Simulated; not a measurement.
Molecule: AsH (charge 0, triplet). SMILES: [AsH]
Geometry: optimised at B3LYP-D3(BJ)/def2-TZVP.

Property: vertical electron affinity (to the doublet state of charge -1; a negative value means that the extra electron is unbound and the number depends on the basis; each state is the SCF solution reached for its spin), in eV. Conventions: valence correlation only, UHF/UKS for unpaired electrons, spin-orbit terms neglected. Frozen are the shells of the preceding noble gas and the d and f shells that filled before the atom's block. No relativistic terms. Only the aug- sets hold the full diffuse shells that anions need, so the other rows hang on the basis. CBS(X,Y): correlation extrapolated as X^-3; Hartree-Fock from the larger set. [CCSD(T)-MP2]/basis is that difference in the basis named.

```json
[
 {"level": "HF/def2-TZVPPD", "program": "unnamed code", "vertical electron affinity (eV)": "-0.39"},
 {"level": "HF/aug-cc-pVQZ", "program": "unnamed code", "vertical electron affinity (eV)": "-0.04"},
 {"level": "PBE/def2-TZVPD", "program": "unnamed code", "vertical electron affinity (eV)": "0.66"},
 {"level": "MP2/def2-SVPD", "program": "unnamed code", "vertical electron affinity (eV)": "0.04"},
 {"level": "CCSD(T)/def2-QZVPPD", "program": "unnamed code", "vertical electron affinity (eV)": "0.85"},
 {"level": "RI-MP2/CBS(def2-TZVPPD,def2-QZVPPD)+[CCSD(T)-MP2]/def2-SVPD", "program": "unnamed code", "vertical electron affinity (eV)": "0.89"},
 {"level": "CCSD(T)/CBS(aug-cc-pVTZ,aug-cc-pVQZ)", "program": "unnamed code", "vertical electron affinity (eV)": "1.05"}
]
```
